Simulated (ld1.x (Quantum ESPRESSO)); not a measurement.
## Pseudopotential generation for Ra (Z = 88): ultrasoft, PBE, scalar-relativistic.

ld1.x (Quantum ESPRESSO) 7.5 input, shortened:

```
&input
   title='Ra', zed=88., rel=1, dft='PBE', iswitch=3,
   config='[Rn] 5f-2 6d0 7s1 7p0'
 /
 &inputp
   pseudotype=3, tm=.true., lloc=-2, rcloc=4.50,
   nlcc=.true., rcore=2.85
 /
7
6S  1  0   2.00   0.00  2.10  2.80  0.0
7S  2  0   1.00   0.00  2.10  2.80  0.0
6P  2  1   6.00   0.00  2.65  3.20  0.0
7P  3  1   0.00   0.00  2.65  3.20  0.0
6D  3  2   0.00   0.00  3.60  4.80  0.0
6D  3  2   0.00   1.05  3.60  4.80  0.0
5F  4  3  -2.00   0.05  2.90  3.35  0.0
 &test
   configts(1)='6s2 6p6 6d0 7s1 7p0'
 /
```

All-electron outer shells of the reference configuration (PBE, scalar-relativistic, ld1.x):

```tsv
shell	level (eV)	outermost node (bohr)	outermost maximum (bohr)
5d	-74.92	0.46	0.88
6s	-40.65	0.86	1.53
6p	-22.20	0.98	1.84
7s	-7.71	1.98	3.80
6d	-6.12	1.22	2.82
7p	-4.66	2.51	5.07
```

**Question.** Is the overlap operator S = 1 + Σ q|β⟩⟨β| positive definite (Bessel basis up to 400 Ry)?

**Answer.** Yes: its lowest eigenvalue is 0.13 (s channel).

Its largest configuration-test error is -530 meV (6s2 6p6 6d0 7s2 7p0). Test run stopped at test 2 of 7 (negative rho).

A Bessel basis up to 400 Ry misses an occupied level by 0.13 Ry, so cutoffs and ghosts were not judged. The potential misses its own reference levels by up to 0.8 eV.

Run time: the calculation behind this took 2 s of wall time on one thread (processor not recorded).
